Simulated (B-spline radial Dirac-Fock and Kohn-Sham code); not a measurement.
## Ionisation of each subshell: Es⁶¹⁺

System: the Es⁶¹⁺ ion, configuration 1s2 2s2 2p6 3s2 3p6 3d10 4s2 4p6 4d2; nuclear rms radius 5.8505 fm (A = 252).

Model: relaxed Dirac-Fock hole states (ΔSCF) with Breit and QED corrections and a finite nucleus. Program: a radial finite-basis atomic code. Correlation energy is missing from these numbers. Energies are counted from the vacuum level.

All terms are in eV, carry their sign (relaxation lowers the binding energy) and add up to the binding energy; ⟨r⟩ is the mean radius of the orbital in the initial state.

```
subshell  −ε (Koopmans)  relaxation    Gaunt  retardation  self-energy  vacuum polarisation  binding energy  ⟨r⟩ (bohr)
      1s       143075.6      -71.19  -694.45        68.41      -463.46               129.66        142044.6       0.012
      2s        30595.3      -28.05   -90.05         7.42       -80.08                21.90         30426.4       0.050
   2p1/2        29681.5      -34.01  -147.67        12.92       -10.26                 3.39         29505.9       0.040
   2p3/2        24118.4      -26.90   -90.28        22.11        -7.54                -0.61         24015.2       0.051
      3s        10518.5       -6.90   -20.40         1.88       -19.37                 5.34         10479.1       0.130
   3p1/2        10112.0       -8.03   -32.23         2.42        -3.05                 0.93         10072.0       0.121
   3p3/2         8751.5       -6.07   -19.66         4.99        -2.20                -0.19          8728.4       0.140
   3d3/2         8138.1       -8.22   -14.66         1.46         1.08                -0.22          8117.5       0.120
   3d5/2         7874.2       -7.46   -10.66         1.61         0.43                -0.20          7857.9       0.126
      4s         4950.7       -1.00    -6.91         0.76        -6.39                 1.77          4938.9       0.262
   4p1/2         4755.8       -1.17   -10.50         0.89        -0.99                 0.32          4744.4       0.257
   4p3/2         4301.0       -0.87    -6.49         1.82        -0.75                -0.07          4294.6       0.284
      4d         3986.3       -0.97    -3.83         0.69         0.20                -0.07          3982.3       0.278
```

For the deepest level, K (1s), the Breit terms make up -0.441 % of the binding energy, QED -0.235 % and orbital relaxation -0.050 %.

Spin-orbit splittings: 2p 5490.7 eV, 3p 1343.6 eV, 3d 259.6 eV, 4p 449.8 eV.

Going to the tabulated ground configuration of the next ion removes an electron from N4,5 (4d), computed at 3982.3 eV. NIST lists 4038 ± 12 eV as the ionisation energy of this species (theoretical), +55.68 eV from the computed value. Where a p, d or f shell is open in either ion the computed value averages over both j values and all terms, while the table refers to the lowest levels; that difference holds spin-orbit splitting (largest in heavy or highly charged ions), term energies where several electrons share open shells, and correlation, and it can reach 10 % or more.
